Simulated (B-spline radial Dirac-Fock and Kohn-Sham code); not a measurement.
## Width and fluorescence yield of the M5 (3d5/2) hole, Ir to Am

These are calculated numbers from an atomic code on a B-spline grid; the model is a relativistic independent-particle model: LDA orbitals of the hole state, radiative multipoles to third order, Auger rates from the Coulomb interaction with a continuum orbital, Dirac-Fock energies. Free neutral atoms. Recommended widths: Campbell and Papp (2001); yields: xraylib tables.

```
 Z  element  Γ (eV)  recommended Γ       ω  Coster-Kronig yield
77       Ir    2.16           1.99  0.0225                0.000
79       Au    2.37           2.18  0.0248                0.000
80       Hg    2.47           2.28  0.0261                0.000
81       Tl    2.57           2.38  0.0274                0.000
82       Pb    2.67           2.48  0.0287                0.000
83       Bi    2.77           2.58  0.0301                0.000
84       Po    2.87           2.68  0.0316                0.000
85       At    2.97           2.78  0.0330                0.000
86       Rn    3.07           2.88  0.0346                0.000
87       Fr    3.17           2.98  0.0361                0.000
88       Ra    3.27           3.08  0.0377                0.000
89       Ac    3.37           3.18  0.0394                0.000
90       Th    3.48           3.28  0.0410                0.000
91       Pa    3.59           3.39  0.0430                0.000
92        U       ?              ?       ?                    ?
93       Np    3.81              –  0.0469                0.000
94       Pu    3.93              –  0.0491                0.000
95       Am    4.05              –  0.0512                0.000
```

Question: What does the model give for U?

Answer: Γ = 3.70 eV, ω = 0.0449, Coster-Kronig yield 0.000; the recommended width is 3.50 eV.
